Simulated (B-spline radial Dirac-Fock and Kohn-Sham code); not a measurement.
# Ra⁶⁺: photoemission with 600 eV photons

System: radium as Ra⁶⁺, [Xe] 4f14 5d10 6s2 6p2.

Input of the calculation (task.json; shells as n, l, electrons):

```json
{"items": [{
  "Z": 88,
  "q": 6,
  "cfg": [[1, 0, 2], [2, 0, 2], [2, 1, 6], [3, 0, 2], [3, 1, 6], [3, 2, 10], [4, 0, 2], [4, 1, 6], [4, 2, 10], [4, 3, 14], [5, 0, 2], [5, 1, 6], [5, 2, 10], [6, 0, 2], [6, 1, 2]],
  "A": 226,
  "rrms": 5.7211,
  "do": ["binding", "quiet", "photo"],
  "hv": [80, 94.6, 120.0, 163.0, 199.0, 600, 1000, 2500.0, 2920.0, 6000, 7630.0, 15000, 23900.0, 59318.2, 80000, 100000]
}]}
```

Run with: `python xray_run.py task.json out`

Model: a relativistic central-field model (Hartree-Slater potential of the initial state, Latter tail, multipole expansion of the photon field, Dirac-Fock thresholds). Program: a B-spline atomic structure program. The asymmetry parameter β is from the dipole term alone. Kinetic energies are from the vacuum level. Open shells are spread statistically over j, without multiplet splitting.

```csv
subshell,electrons,binding (eV),kinetic (eV),σ (kb),β
4f5/2,6,363.4,236.6,1580,0.40
4f7/2,8,355.5,244.5,2110,0.43
5s,2,332.5,267.5,31.5,1.49
5p1/2,2,274.0,326.0,22.0,0.41
5p3/2,4,234.8,365.2,92.4,0.68
5d3/2,4,146.6,453.4,72.7,0.25
5d5/2,6,140.9,459.1,117,0.63
6s,2,99.64,500.4,8.62,1.61
6p1/2,0.67,83.68,516.3,1.92,0.77
6p3/2,1.33,75.95,524.1,7.28,0.90
```

Branching ratios of the spin-orbit partners (statistical value in brackets): 4f 1.33 (1.33), 5p 4.21 (2.00), 5d 1.61 (1.50), 6p 3.79 (2.00).
